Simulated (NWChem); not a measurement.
System: GaH5O2; SMILES of its parts O.[OH][GaH2]

Here is an NWChem input.

```
start job
memory heap 200 mb stack 900 mb global 1100 mb
geometry units angstroms
  Ga     0.379138    -0.223864    -0.137125
  H      0.938985    -1.256420     0.858201
  H      1.305229     0.559397    -1.086558
  O     -1.293669    -0.410342    -0.628513
  H     -1.734210    -0.987459    -1.242345
  O     -0.302212     1.288995     1.150178
  H     -1.233215     1.216074     0.897824
  H     -0.171178     2.006722     1.777738
end
basis spherical
  * library def2-svp
end
dft
  xc xpbe96 cpbe96
  disp vdw 4
  iterations 150
end
driver
  maxiter 120
end
task dft optimize
task dft freq
```

The level has its own optimisation; frequencies are unscaled. Brackets give each atom's bonded neighbours.

Q: Predict the main results of this run. (PBE-D3(BJ)/def2-SVP.) Quantities: r Ga–H (Å); r Ga–O [Ga(HHOO)–O(GaH)] (Å); r Ga–O [Ga(HHOO)–O(GaHH)] (Å); r H–O [H(O)–O(GaH)] (Å); highest harmonic frequency (cm⁻¹); lowest (cm⁻¹); zero-point energy (kcal/mol); dipole (D).

A: The r Ga–H (Å) comes out as 1.576 and the r Ga–O [Ga(HHOO)–O(GaH)] (Å) is 1.885. The r Ga–O [Ga(HHOO)–O(GaHH)] (Å) comes out as 2.166 and the r H–O [H(O)–O(GaH)] (Å) comes out as 0.974. The highest harmonic frequency (cm⁻¹) is 3744, the lowest (cm⁻¹) is 235 and the zero-point energy (kcal/mol) is 32.1. The dipole (D) is 1.43.
